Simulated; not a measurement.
**Nudged elastic band run: AlCl3GaH3O**

input.yaml

```yaml
crystal:
  periodic: [false, false, false]
  atoms:
    - { symbol: Ga, position_ang: [0.193818, -0.235839, 0.356878] }
    - { symbol: Cl, position_ang: [-0.694437, 0.981061, 1.870177] }
    - { symbol: Cl, position_ang: [2.091594, 0.280463, -0.472868] }
    - { symbol: Cl, position_ang: [-1.326958, -0.873417, -1.271931] }
    - { symbol: O, position_ang: [0.118403, -2.087328, 0.832964] }
    - { symbol: Al, position_ang: [-1.047358, -2.996094, -0.289826] }
    - { symbol: H, position_ang: [-0.282468, -3.909902, -1.305484] }
    - { symbol: H, position_ang: [-2.367874, -3.387018, 0.456889] }
    - { symbol: H, position_ang: [0.564681, -2.438525, 1.602802] }
basis:
  gaussian: { orbitals: def2-SVP }
hamiltonian:
  xc: { name: BHLYP }
neb:
  order_check: false
  images: 9
  f_tol: 0.05
  max_iterations: 60
  final_atoms:
    - { symbol: Ga, position_ang: [-0.06910916, -0.32104961, -0.25588943] }
    - { symbol: Cl, position_ang: [0.2761524, -0.06811566, 2.41242299] }
    - { symbol: Cl, position_ang: [1.85670318, 0.17796856, -1.0299335] }
    - { symbol: Cl, position_ang: [-1.73089562, 0.96186294, -0.64863097] }
    - { symbol: O, position_ang: [-0.37814203, -1.99630675, 0.24433277] }
    - { symbol: Al, position_ang: [-0.78095452, -3.58124546, -0.22787952] }
    - { symbol: H, position_ang: [-0.8428553, -4.65443059, 0.91679984] }
    - { symbol: H, position_ang: [-1.06057792, -3.88924513, -1.74275035] }
    - { symbol: H, position_ang: [-0.02092003, -1.2960373, 2.11112917] }
  initial_path:
    images:
      - { positions_ang: [[0.193818, -0.235839, 0.356878], [-0.694437, 0.981061, 1.870177], [2.091594, 0.280463, -0.472868], [-1.326958, -0.873417, -1.271931], [0.118403, -2.087328, 0.832964], [-1.047358, -2.996094, -0.289826], [-0.282468, -3.909902, -1.305484], [-2.367874, -3.387018, 0.456889], [0.564681, -2.438525, 1.602802]] }
      - { positions_ang: [[0.15674651, -0.18827446, 0.29195131], [-0.56864469, 0.77782834, 2.02032627], [2.06916304, 0.22711559, -0.58466743], [-1.44128108, -0.69427044, -1.24604543], [0.10940973, -2.06765, 0.79935406], [-0.98232913, -3.06676602, -0.26430119], [-0.2199771, -4.0689989, -1.11115362], [-2.32861287, -3.34682804, 0.22242741], [0.45492659, -2.23875507, 1.65170961]] }
      - { positions_ang: [[0.11967503, -0.14070992, 0.22702462], [-0.44285239, 0.57459569, 2.17047555], [2.04673208, 0.17376818, -0.69646685], [-1.55560415, -0.51512388, -1.22015986], [0.10041645, -2.04797199, 0.76574412], [-0.91730025, -3.13743804, -0.23877637], [-0.1574862, -4.22809579, -0.91682324], [-2.28935173, -3.30663809, -0.01203419], [0.34517217, -2.03898514, 1.70061723]] }
      - { positions_ang: [[0.08260354, -0.09314539, 0.16209792], [-0.31706008, 0.37136303, 2.32062482], [2.02430112, 0.12042077, -0.80826628], [-1.66992723, -0.33597733, -1.19427429], [0.09142318, -2.02829399, 0.73213418], [-0.85227138, -3.20811006, -0.21325156], [-0.0949953, -4.38719269, -0.72249286], [-2.2500906, -3.26644813, -0.24649578], [0.23541776, -1.83921521, 1.74952484]] }
      - { positions_ang: [[0.04553205, -0.04558085, 0.09717123], [-0.19126777, 0.16813038, 2.4707741], [2.00187016, 0.06707336, -0.92006571], [-1.78425031, -0.15683077, -1.16838872], [0.08242991, -2.00861598, 0.69852424], [-0.78724251, -3.27878209, -0.18772675], [-0.0325044, -4.54628959, -0.52816248], [-2.21082946, -3.22625817, -0.48095737], [0.12566334, -1.63944529, 1.79843246]] }
      - { positions_ang: [[0.00846057, 0.00198369, 0.03224454], [-0.06547547, -0.03510228, 2.62092337], [1.9794392, 0.01372595, -1.03186513], [-1.89857339, 0.02231579, -1.14250316], [0.07343663, -1.98893798, 0.6649143], [-0.72221364, -3.34945411, -0.16220193], [0.0299865, -4.70538649, -0.3338321], [-2.17156833, -3.18606822, -0.71541896], [0.01590893, -1.43967536, 1.84734007]] }
      - { positions_ang: [[-0.00705338, -0.06262297, -0.02538225], [0.00285011, -0.04170495, 2.5792233], [1.95489199, 0.04657447, -1.03147881], [-1.86503783, 0.21022522, -1.04372872], [-0.0168791, -1.99041173, 0.58079799], [-0.73396181, -3.39581238, -0.17533745], [-0.14458186, -4.69519531, -0.08370571], [-1.94937025, -3.3267036, -0.92088524], [0.00854314, -1.41094775, 1.90009789]] }
      - { positions_ang: [[-0.02256733, -0.12722963, -0.08300905], [0.07117568, -0.04830763, 2.53752322], [1.93034479, 0.07942299, -1.03109248], [-1.83150228, 0.39813465, -0.94495428], [-0.10719483, -1.99188549, 0.49668169], [-0.74570999, -3.44217065, -0.18847297], [-0.31915022, -4.68500413, 0.16642068], [-1.72717216, -3.46733898, -1.12635152], [0.00117735, -1.38222013, 1.95285571]] }
      - { positions_ang: [[-0.03808127, -0.19183629, -0.14063584], [0.13950125, -0.05491031, 2.49582314], [1.90579758, 0.11227151, -1.03070615], [-1.79796673, 0.58604408, -0.84617985], [-0.19751057, -1.99335924, 0.41256538], [-0.75745816, -3.48852892, -0.20160849], [-0.49371858, -4.67481295, 0.41654706], [-1.50497408, -3.60797436, -1.3318178], [-0.00618844, -1.35349252, 2.00561353]] }
      - { positions_ang: [[-0.05359522, -0.25644295, -0.19826263], [0.20782683, -0.06151298, 2.45412307], [1.88125038, 0.14512003, -1.03031983], [-1.76443117, 0.77395351, -0.74740541], [-0.2878263, -1.99483299, 0.32844907], [-0.76920634, -3.53488719, -0.214744], [-0.66828694, -4.66462177, 0.66667345], [-1.282776, -3.74860974, -1.53728408], [-0.01355423, -1.32476491, 2.05837135]] }
      - { positions_ang: [[-0.06910916, -0.32104961, -0.25588943], [0.2761524, -0.06811566, 2.41242299], [1.85670318, 0.17796856, -1.0299335], [-1.73089562, 0.96186294, -0.64863097], [-0.37814203, -1.99630675, 0.24433277], [-0.78095452, -3.58124546, -0.22787952], [-0.8428553, -4.65443059, 0.91679984], [-1.06057792, -3.88924513, -1.74275035], [-0.02092003, -1.2960373, 2.11112917]] }
```

Command:

```bash
$ dft run input.yaml --threads 4 --pin off --max-ram 5120MiB --backend cpu --events-out ev --progress --plain --runs-dir out
```

Output, in part (warnings, iteration lines, the closing report on the highest movable image, with atoms numbered from 0):

```
NEB end point (image 0): max|allowed force component| = 1.947e-2 eV/Å (the criterion of neb.relax_end_points is 1.000e-2)
NEB end point (image 10): max|allowed force component| = 1.879e-2 eV/Å (the criterion of neb.relax_end_points is 1.000e-2)
NEB iter   1: max|band force component| = 4.105e0 eV/Å  barrier→ = 3.4127 eV  barrier← = 1.5373 eV  Δτ_max = 0.2000 Å  (273 SCF iters)
NEB iter   2: max|band force component| = 2.430e0 eV/Å  barrier→ = 2.2091 eV  barrier← = 0.3337 eV  Δτ_max = 0.2000 Å  (262 SCF iters)
NEB iter   3: max|band force component| = 4.668e0 eV/Å  barrier→ = 2.0116 eV  barrier← = 0.1362 eV  Δτ_max = 0.1019 Å  (253 SCF iters)
NEB iter   4: max|band force component| = 1.731e0 eV/Å  barrier→ = 1.9630 eV  barrier← = 0.0876 eV  Δτ_max = 0.2000 Å  (248 SCF iters)
NEB iter   5: max|band force component| = 7.028e0 eV/Å  barrier→ = 1.9442 eV  barrier← = 0.0688 eV  Δτ_max = 0.1021 Å  (246 SCF iters)
NEB iter   6: max|band force component| = 1.622e0 eV/Å  barrier→ = 1.9431 eV  barrier← = 0.0678 eV  Δτ_max = 0.1966 Å  (250 SCF iters)
NEB iter   7: max|band force component| = 1.929e0 eV/Å  barrier→ = 1.9476 eV  barrier← = 0.0723 eV  Δτ_max = 0.1001 Å  (251 SCF iters)
NEB iter   8: max|band force component| = 8.394e-1 eV/Å  barrier→ = 1.9393 eV  barrier← = 0.0639 eV  Δτ_max = 0.1992 Å  (249 SCF iters)
NEB iter   9: max|band force component| = 9.091e-1 eV/Å  barrier→ = 1.9823 eV  barrier← = 0.1069 eV  Δτ_max = 0.1003 Å  (254 SCF iters)
NEB iter  10: max|band force component| = 3.160e-1 eV/Å  barrier→ = 1.9524 eV  barrier← = 0.0770 eV  CI = image 8  Δτ_max = 0.1996 Å  (245 SCF iters)
NEB iter  11: max|band force component| = 4.803e-1 eV/Å  barrier→ = 1.9779 eV  barrier← = 0.1026 eV  CI = image 8  Δτ_max = 0.1015 Å  (248 SCF iters)
NEB iter  12: max|band force component| = 6.328e-1 eV/Å  barrier→ = 1.9702 eV  barrier← = 0.0948 eV  CI = image 8  Δτ_max = 0.0507 Å  (249 SCF iters)
NEB iter  13: max|band force component| = 2.296e-1 eV/Å  barrier→ = 1.9645 eV  barrier← = 0.0891 eV  CI = image 8  Δτ_max = 0.1015 Å  (237 SCF iters)
NEB iter  14: max|band force component| = 1.665e-1 eV/Å  barrier→ = 1.9622 eV  barrier← = 0.0869 eV  CI = image 8  Δτ_max = 0.1005 Å  (235 SCF iters)
NEB iter  15: max|band force component| = 1.256e-1 eV/Å  barrier→ = 1.9622 eV  barrier← = 0.0869 eV  CI = image 8  Δτ_max = 0.1004 Å  (235 SCF iters)
NEB iter  16: max|band force component| = 1.415e-1 eV/Å  barrier→ = 1.9635 eV  barrier← = 0.0881 eV  CI = image 8  Δτ_max = 0.0504 Å  (236 SCF iters)
NEB iter  17: max|band force component| = 1.107e-1 eV/Å  barrier→ = 1.9633 eV  barrier← = 0.0879 eV  CI = image 8  Δτ_max = 0.0502 Å  (233 SCF iters)
NEB iter  18: max|band force component| = 1.819e-1 eV/Å  barrier→ = 1.9648 eV  barrier← = 0.0894 eV  CI = image 8  Δτ_max = 0.0251 Å  (234 SCF iters)
NEB iter  19: max|band force component| = 1.357e-1 eV/Å  barrier→ = 1.9627 eV  barrier← = 0.0873 eV  CI = image 8  Δτ_max = 0.0501 Å  (229 SCF iters)
NEB iter  20: max|band force component| = 9.908e-2 eV/Å  barrier→ = 1.9577 eV  barrier← = 0.0823 eV  CI = image 8  Δτ_max = 0.0501 Å  (234 SCF iters)
NEB iter  21: max|band force component| = 1.204e-1 eV/Å  barrier→ = 1.9532 eV  barrier← = 0.0778 eV  CI = image 8  Δτ_max = 0.0251 Å  (233 SCF iters)
NEB iter  22: max|band force component| = 1.146e-1 eV/Å  barrier→ = 1.9509 eV  barrier← = 0.0755 eV  CI = image 8  Δτ_max = 0.0502 Å  (239 SCF iters)
NEB iter  23: max|band force component| = 1.021e-1 eV/Å  barrier→ = 1.9459 eV  barrier← = 0.0706 eV  CI = image 8  Δτ_max = 0.0500 Å  (232 SCF iters)
NEB iter  24: max|band force component| = 8.485e-2 eV/Å  barrier→ = 1.9408 eV  barrier← = 0.0654 eV  CI = image 8  Δτ_max = 0.0501 Å  (232 SCF iters)
NEB iter  25: max|band force component| = 8.586e-2 eV/Å  barrier→ = 1.9357 eV  barrier← = 0.0603 eV  CI = image 8  Δτ_max = 0.0501 Å  (230 SCF iters)
NEB iter  26: max|band force component| = 9.710e-2 eV/Å  barrier→ = 1.9311 eV  barrier← = 0.0557 eV  CI = image 8  Δτ_max = 0.0251 Å  (232 SCF iters)
NEB iter  27: max|band force component| = 8.736e-2 eV/Å  barrier→ = 1.9290 eV  barrier← = 0.0536 eV  CI = image 8  Δτ_max = 0.0250 Å  (235 SCF iters)
NEB iter  28: max|band force component| = 8.583e-2 eV/Å  barrier→ = 1.9267 eV  barrier← = 0.0513 eV  CI = image 8  Δτ_max = 0.0125 Å  (235 SCF iters)
NEB iter  29: max|band force component| = 8.355e-2 eV/Å  barrier→ = 1.9256 eV  barrier← = 0.0502 eV  CI = image 8  Δτ_max = 0.0125 Å  (229 SCF iters)
NEB iter  30: max|band force component| = 8.323e-2 eV/Å  barrier→ = 1.9245 eV  barrier← = 0.0492 eV  CI = image 8  Δτ_max = 0.0250 Å  (223 SCF iters)
NEB iter  31: max|band force component| = 8.242e-2 eV/Å  barrier→ = 1.9225 eV  barrier← = 0.0471 eV  CI = image 8  Δτ_max = 0.0250 Å  (236 SCF iters)
NEB iter  32: max|band force component| = 8.468e-2 eV/Å  barrier→ = 1.9204 eV  barrier← = 0.0451 eV  CI = image 8  Δτ_max = 0.0250 Å  (236 SCF iters)
NEB iter  33: max|band force component| = 9.430e-2 eV/Å  barrier→ = 1.9186 eV  barrier← = 0.0433 eV  CI = image 8  Δτ_max = 0.0250 Å  (232 SCF iters)
NEB iter  34: max|band force component| = 1.038e-1 eV/Å  barrier→ = 1.9170 eV  barrier← = 0.0416 eV  CI = image 8  Δτ_max = 0.0125 Å  (232 SCF iters)
NEB iter  35: max|band force component| = 1.043e-1 eV/Å  barrier→ = 1.9162 eV  barrier← = 0.0408 eV  CI = image 8  Δτ_max = 0.0250 Å  (214 SCF iters)
NEB iter  36: max|band force component| = 1.098e-1 eV/Å  barrier→ = 1.9145 eV  barrier← = 0.0391 eV  CI = image 8  Δτ_max = 0.0125 Å  (234 SCF iters)
NEB iter  37: max|band force component| = 9.839e-2 eV/Å  barrier→ = 1.9138 eV  barrier← = 0.0384 eV  CI = image 8  Δτ_max = 0.0125 Å  (219 SCF iters)
NEB iter  38: max|band force component| = 9.846e-2 eV/Å  barrier→ = 1.9130 eV  barrier← = 0.0376 eV  CI = image 8  Δτ_max = 0.0250 Å  (220 SCF iters)
NEB iter  39: max|band force component| = 9.892e-2 eV/Å  barrier→ = 1.9116 eV  barrier← = 0.0362 eV  CI = image 8  Δτ_max = 0.0500 Å  (236 SCF iters)
NEB iter  40: max|band force component| = 1.038e-1 eV/Å  barrier→ = 1.9089 eV  barrier← = 0.0336 eV  CI = image 8  Δτ_max = 0.0999 Å  (231 SCF iters)
NEB iter  41: max|band force component| = 1.181e-1 eV/Å  barrier→ = 1.9051 eV  barrier← = 0.0298 eV  CI = image 8  Δτ_max = 0.0999 Å  (232 SCF iters)
NEB iter  42: max|band force component| = 1.330e-1 eV/Å  barrier→ = 1.9034 eV  barrier← = 0.0280 eV  CI = image 8  Δτ_max = 0.0998 Å  (232 SCF iters)
NEB iter  43: max|band force component| = 1.081e-1 eV/Å  barrier→ = 1.9027 eV  barrier← = 0.0274 eV  CI = image 8  Δτ_max = 0.0995 Å  (226 SCF iters)
NEB iter  44: max|band force component| = 2.391e-1 eV/Å  barrier→ = 1.9037 eV  barrier← = 0.0283 eV  CI = image 8  Δτ_max = 0.0500 Å  (227 SCF iters)
NEB iter  45: max|band force component| = 2.363e-1 eV/Å  barrier→ = 1.9015 eV  barrier← = 0.0262 eV  CI = image 8  Δτ_max = 0.0501 Å  (228 SCF iters)
NEB iter  46: max|band force component| = 3.393e-1 eV/Å  barrier→ = 1.9015 eV  barrier← = 0.0261 eV  CI = image 8  Δτ_max = 0.0253 Å  (224 SCF iters)
NEB iter  47: max|band force component| = 8.632e-2 eV/Å  barrier→ = 1.9015 eV  barrier← = 0.0261 eV  CI = image 8  Δτ_max = 0.0500 Å  (214 SCF iters)
NEB iter  48: max|band force component| = 5.863e-2 eV/Å  barrier→ = 1.9015 eV  barrier← = 0.0262 eV  CI = image 8  Δτ_max = 0.0415 Å  (219 SCF iters)
NEB iter  49: max|band force component| = 5.492e-2 eV/Å  barrier→ = 1.9015 eV  barrier← = 0.0262 eV  CI = image 8  Δτ_max = 0.0498 Å  (218 SCF iters)
NEB iter  50: max|band force component| = 3.927e-2 eV/Å  barrier→ = 1.9015 eV  barrier← = 0.0262 eV  CI = image 8  Δτ_max = 0.0000 Å  (450 SCF iters)
Total energy: -98620.42998802 eV, -3624.2339547313 hartree
Atom 0 at    -0.086980    -0.250151    -0.149401 Å, force    -0.000945    -0.002029    -0.001478 eV/Å
Atom 1 at     0.344016    -0.203968     2.363019 Å, force    -0.001668    -0.008239    -0.002511 eV/Å
Atom 2 at     1.751798     0.197923    -1.134258 Å, force     0.000171    -0.000117    -0.000142 eV/Å
Atom 3 at    -1.837378     0.908028    -0.532704 Å, force     0.000213     0.000107     0.000141 eV/Å
Atom 4 at    -0.337984    -1.970314     0.388369 Å, force    -0.000718     0.000034     0.001729 eV/Å
Atom 5 at    -0.749613    -3.542259    -0.160095 Å, force     0.000843    -0.000149    -0.000735 eV/Å
Atom 6 at    -0.792843    -4.669087     0.926997 Å, force    -0.000123    -0.000250    -0.000185 eV/Å
Atom 7 at    -1.048725    -3.738464    -1.686114 Å, force     0.000004     0.000593    -0.000366 eV/Å
Atom 8 at     0.007109    -1.398305     1.763786 Å, force     0.002223     0.010050     0.003548 eV/Å
Dipole moment:    -0.075809    -0.533079     0.182213 e Å
```

It converged. The profile has 2 maxima (images 3, 8) with wells between them (image 6): this band takes more than one step, which may be the mechanism or a detour left from its start path. Neighbouring images differ by up to 1.3 eV, so the band resolves the path poorly. A vibrational analysis at the climbing image gives one clearly imaginary mode, 287i cm⁻¹: a first-order saddle point. The orbitals stay closed-shell, which can raise the energy where a bond breaks towards radicals; this wasn't checked here.

Final band (atoms are numbered from 1 in the order of the input):

```
image  path coordinate (Å)  energy (kcal/mol)  Ga1–Cl2 (Å)  Cl4–Al6 (Å)  O5–H9 (Å)
    0                 0.00                0.0         2.14         2.36       0.96
    1                 1.27                6.3         2.13         2.60       0.96
    2                 2.55               14.1         2.15         3.59       0.96
    3                 3.82               15.3         2.16         3.72       0.96
    4                 5.09               13.8         2.16         3.58       0.96
    5                 6.37               13.4         2.16         4.00       0.96
    6                 7.64               12.3         2.16         4.57       0.96
    7                 8.92               13.8         2.17         4.20       0.96
    8                10.20               43.9         2.55         4.60       1.53
    9                10.44               43.4         2.66         4.62       1.78
   10                10.67               43.2         2.70         4.66       2.03
```

Time of the run: 20 min on 4 threads of Arm Neoverse V2, with other jobs on the host, peak memory 0.44 GiB.
